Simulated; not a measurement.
Born–Oppenheimer molecular dynamics of C$_{3}$H$_{5}$FO$_{3}$ (12 atoms, charge 0, multiplicity 1). It starts from a relaxed structure.

Level of theory: RKS PBE/STO-3G.

| Quantity | Value |
| --- | --- |
| ensemble | NVE (velocity Verlet) |
| time step | 0.5 fs |
| steps asked | 153 |
| starting velocities drawn for | 300 K |
| masses | H 3.016 u |
| seed | 31718 |

First frame:

```xyz
12
Properties=species:S:1:pos:R:3
O -0.385 -1.880 -0.378
C 0.237 -1.286 0.799
C 0.055 0.313 0.711
F -0.226 0.905 1.927
O 1.094 1.080 -0.074
C 0.055 1.278 -1.128
O -1.025 0.568 -0.355
H -0.936 -1.019 -0.674
H 1.331 -1.524 0.855
H -0.229 -1.616 1.772
H -0.191 2.361 -1.321
H 0.297 0.764 -2.102
```

(1) What does the run give?

(2) What happens to the structure?

(3) How do temperature and energy run in time?

Answers

(1) The run went to its last step.

```
steps done                                               : 153
time covered                                             : 76.5 fs
mean temperature over the second half                    : 143 K
spread of the potential energy over the second half      : 4.9 meV per atom
mean potential energy of the second half above the start : 16.9 meV per atom
```

The conserved energy stayed within 0.04 meV per atom of its start (net change 0.018 meV per atom), so the integration is sound. The temperature averaged 0.48 of the 300 K drawn at the start: a run that starts near a minimum puts about half its kinetic energy into the potential. A run of 0.076 ps of so small a system gives no equilibrium averages. Limits of this set-up: minimal basis.

(2) The same pairs are bonded in the first frame and the last. Pairs count as bonded within 1.25 times the sum of covalent radii (0.12 Å more for H–H). The details hang on the random start.

(3) 
```csv
time (fs),T (K),potential energy less start (eV),conserved less start (meV/atom)
0.0,300,0.000,0.00
3.5,234,0.086,0.03
7.0,170,0.168,0.03
10.5,150,0.194,0.03
14.0,165,0.175,0.02
17.5,159,0.183,0.01
21.0,110,0.246,0.04
24.5,143,0.204,0.02
28.0,173,0.165,0.02
31.5,170,0.169,0.02
35.0,142,0.205,0.03
38.5,136,0.212,0.04
42.0,199,0.131,0.01
45.5,217,0.108,0.02
49.0,187,0.146,0.02
52.5,150,0.194,0.03
56.0,141,0.205,0.02
59.5,134,0.215,0.02
63.0,83,0.281,0.03
66.5,62,0.308,0.03
70.0,101,0.258,0.03
73.5,153,0.190,0.01
```

The run took 12 min on 1 thread of Arm Neoverse N1, on a shared host, peak memory 0.11 GiB.
